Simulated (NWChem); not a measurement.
System: C$_{2}$H$_{4}$FNOSi; SMILES FC[Si@H]1N=CO1

NWChem input:

```
start job
memory heap 200 mb stack 900 mb global 1100 mb
geometry units angstroms noautoz
  F     -0.354947    -2.545207     0.002069
  C      0.331066    -1.478443     0.542154
  Si    -0.006237     0.071254    -0.476982
  N     -1.180551     1.266579     0.109386
  C     -0.131592     1.968381     0.340453
  O      1.057150     1.376144     0.015660
  H      0.025944    -1.332544     1.592791
  H      1.415090    -1.697525     0.538841
  H      0.024023    -0.225502    -1.930284
  H     -0.076076     2.982031     0.769581
end
basis spherical
  F library def2-svp
  C library def2-svp
  Si library def2-svp
  N library def2-svp
  O library def2-svp
  H library def2-svp
end
dft
  xc m06-2x
  iterations 150
  mulliken
end
task dft gradient
```

Output (shortened):

```
             Northwest Computational Chemistry Package (NWChem) 7.3.0
             --------------------------------------------------------

 C1  symmetry detected

                             Geometry "geometry" -> ""
                             -------------------------

 Output coordinates in angstroms (scale by  1.889725989 to convert to a.u.)

  No.       Tag          Charge          X              Y              Z
 ---- ---------------- ---------- -------------- -------------- --------------
    1 F                    9.0000    -0.25511881    -2.56752826    -0.00459596
    2 C                    6.0000     0.41161716    -1.47849800     0.51479534
    3 Si                  14.0000    -0.01639192     0.06086004    -0.48578316
    4 N                    7.0000    -1.21052524     1.21231373     0.14654798
    5 C                    6.0000    -0.17943746     1.95026393     0.34281433
    6 O                    8.0000     1.01713497     1.40136257    -0.02632580
    7 H                    1.0000     0.13922895    -1.34618169     1.57617233
    8 H                    1.0000     1.50189525    -1.65901043     0.47207674
    9 H                    1.0000    -0.02756237    -0.23093491    -1.94036125
   10 H                    1.0000    -0.14448690     2.96414860     0.77355267

 Effective nuclear repulsion energy (a.u.)     293.5727008682

                                 NWChem DFT Module
                                 -----------------

 Summary of "ao basis" -> "ao basis" (spherical)
 ------------------------------------------------------------------------------
       Tag                 Description            Shells   Functions and Types
 ---------------- ------------------------------  ------  ---------------------
 F                          def2-svp                 6       14   3s2p1d
 C                          def2-svp                 6       14   3s2p1d
 Si                         def2-svp                 8       18   4s3p1d
 N                          def2-svp                 6       14   3s2p1d
 O                          def2-svp                 6       14   3s2p1d
 H                          def2-svp                 3        5   2s1p

            General Information
            -------------------
          SCF calculation type: DFT
          Wavefunction type:  closed shell.
          No. of atoms     :    10
          No. of electrons :    54
           Alpha electrons :    27
            Beta electrons :    27
          Charge           :     0
          Spin multiplicity:     1
          Use of symmetry is: off; symmetry adaption is: off
          Maximum number of iterations: 150
          AO basis - number of functions:   108
                     number of shells:    50
          Convergence on energy requested:  1.00D-06
          Convergence on density requested:  1.00D-05
          Convergence on gradient requested:  5.00D-04

              XC Information
              --------------
                       M06-2X Method XC Functional
                     Hartree-Fock (Exact) Exchange  0.540
                        M06-2X Exchange Functional  1.000
                      M06-2X Correlation Potential  1.000

             Grid Information
             ----------------
          Grid used for XC integration:  medium
          Radial quadrature: Mura-Knowles
          Angular quadrature: Lebedev.
          Tag              B.-S. Rad. Rad. Pts. Rad. Cut. Ang. Pts.
          ---              ---------- --------- --------- ---------
          F                   0.50       49          13.0       434
          C                   0.70       49          11.0       434
          Si                  1.10       88          10.0       590
          N                   0.65       49          11.0       434
          O                   0.60       49           9.0       434
          H                   0.35       45          12.0       434
          Grid pruning is: on
          Number of quadrature shells:   513
          Spatial weights used:  Erf1

      Superposition of Atomic Density Guess
      -------------------------------------

 Sum of atomic energies:        -594.21312826

      Non-variational initial energy
      ------------------------------

 Total energy =    -596.922048
 1-e energy   =   -1403.383022
 2-e energy   =     512.888273
 HOMO         =      -0.331810
 LUMO         =       0.018151

     ---------------------------------------------
      Total Density - Mulliken Population Analysis
     ---------------------------------------------

    Atom       Charge   Shell Charges
 -----------   ------   -------------------------------------------------------
    1 F    9     9.44   1.99  1.14  0.78  3.45  2.07  0.00
    2 C    6     5.87   1.99  0.93  0.27  1.77  0.87  0.05
    3 Si  14    12.95   2.00  1.99  0.96  0.21  5.93  0.96  0.61  0.28
    4 N    7     7.87   1.99  1.11  0.63  2.52  1.60  0.02
    5 C    6     5.29   1.99  0.92  0.22  1.55  0.51  0.09
    6 O    8     8.75   1.99  1.12  0.71  3.00  1.91  0.01
    7 H    1     0.92   0.69  0.21  0.02
    8 H    1     0.91   0.68  0.21  0.02
    9 H    1     1.08   0.69  0.37  0.01
   10 H    1     0.92   0.67  0.23  0.02

   convergence    iter        energy       DeltaE   RMS-Dens  Diis-err
 ---------------- ----- ----------------- --------- --------- ---------
 d= 0,ls=0.0,diis     1   -597.3183039124 -8.91D+02  1.29D-02  1.11D+00
 d= 0,ls=0.0,diis     2   -597.3099374752  8.37D-03  6.62D-03  1.47D+00
 d= 0,ls=0.0,diis     3   -597.4552734227 -1.45D-01  1.35D-03  1.97D-02
 d= 0,ls=0.0,diis     4   -597.4562909630 -1.02D-03  6.56D-04  1.40D-02
 d= 0,ls=0.0,diis     5   -597.4576762811 -1.39D-03  1.50D-04  4.07D-04
  Resetting Diis
 d= 0,ls=0.0,diis     6   -597.4577208063 -4.45D-05  4.78D-05  2.26D-05
 d= 0,ls=0.0,diis     7   -597.4577239658 -3.16D-06  2.42D-05  4.16D-06
 d= 0,ls=0.0,diis     8   -597.4577239863 -2.04D-08  1.18D-05  4.81D-06
 d= 0,ls=0.0,diis     9   -597.4577245122 -5.26D-07  3.07D-06  1.60D-07

         Total DFT energy =     -597.457724512182
      One electron energy =    -1406.369741633803
           Coulomb energy =      574.474240536566
    Exchange-Corr. energy =      -59.134924283098
 Nuclear repulsion energy =      293.572700868154

 Numeric. integr. density =       54.000001823960

                       DFT Final Molecular Orbital Analysis
                       ------------------------------------

 Vector   25  Occ=2.000000D+00  E=-3.849707D-01
              MO Center=  1.6D-01, -8.4D-01,  4.5D-02, r^2= 3.3D+00
   Bfn.  Coefficient  Atom+Function         Bfn.  Coefficient  Atom+Function
  ----- ------------  ---------------      ----- ------------  ---------------
    19      0.253743   2 C  py               20     -0.241201   2 C  pz
     5      0.225119   1 F  py                6     -0.211542   1 F  pz
    37     -0.190047   3 Si py               79      0.182113   6 O  py
     8     -0.178372   1 F  py               38      0.167497   3 Si pz
     9      0.159092   1 F  pz               17      0.157139   2 C  s

 Vector   26  Occ=2.000000D+00  E=-3.508387D-01
              MO Center= -2.3D-01,  1.3D+00,  1.1D-01, r^2= 2.0D+00
   Bfn.  Coefficient  Atom+Function         Bfn.  Coefficient  Atom+Function
  ----- ------------  ---------------      ----- ------------  ---------------
    52      0.386815   4 N  pz               80      0.366595   6 O  pz
    83      0.311630   6 O  pz               55     -0.303509   4 N  pz
    66     -0.200348   5 C  pz               79     -0.146786   6 O  py
    51     -0.136470   4 N  py               82     -0.132106   6 O  py
    69     -0.125823   5 C  pz               54      0.117419   4 N  py

 Vector   27  Occ=2.000000D+00  E=-3.433267D-01
              MO Center= -7.7D-01,  1.2D+00,  1.3D-01, r^2= 2.3D+00
   Bfn.  Coefficient  Atom+Function         Bfn.  Coefficient  Atom+Function
  ----- ------------  ---------------      ----- ------------  ---------------
    50      0.423131   4 N  px               53     -0.307605   4 N  px
    78     -0.281134   6 O  px               81     -0.226117   6 O  px
    51     -0.221792   4 N  py               49      0.175375   4 N  s
    48      0.161046   4 N  s                36      0.153685   3 Si px
    54      0.131795   4 N  py               37     -0.121623   3 Si py

 Vector   28  Occ=0.000000D+00  E= 2.144377D-02
              MO Center= -1.4D-01, -2.0D-01, -4.0D-01, r^2= 3.5D+00
   Bfn.  Coefficient  Atom+Function         Bfn.  Coefficient  Atom+Function
  ----- ------------  ---------------      ----- ------------  ---------------
    39      0.761440   3 Si px               40      0.532795   3 Si py
    49      0.440194   4 N  s                77     -0.433418   6 O  s
    22      0.262844   2 C  py               36      0.245069   3 Si px
    95     -0.224035   8 H  s                17      0.220569   2 C  s
    67      0.183601   5 C  px                3      0.177103   1 F  s

[...]

                         DFT ENERGY GRADIENTS

    atom               coordinates                        gradient
                 x          y          z           x          y          z
   1 F      -0.482105  -4.851925  -0.008685   -0.000230  -0.000445   0.000043
   2 C       0.777844  -2.793956   0.972822   -0.001031  -0.001046  -0.001567
   3 Si     -0.030976   0.115009  -0.917997   -0.002340  -0.003147   0.002362
   4 N      -2.287561   2.290941   0.276936   -0.004411  -0.000698  -0.000215
   5 C      -0.339088   3.685464   0.647825    0.004605  -0.000674  -0.000859
   6 O       1.922106   2.648191  -0.049749    0.001664   0.005321   0.001714
   7 H       0.263105  -2.543915   2.978534    0.000019   0.000371   0.001166
   8 H       2.838170  -3.135075   0.892096    0.001391   0.000022   0.000292
   9 H      -0.052085  -0.436404  -3.666751    0.000161  -0.000714  -0.003492
  10 H      -0.273041   5.601429   1.461803    0.000172   0.001012   0.000556
```

Level: M06-2X/def2-SVP. All runs use the structure optimised with PBE0/def2-SVP.
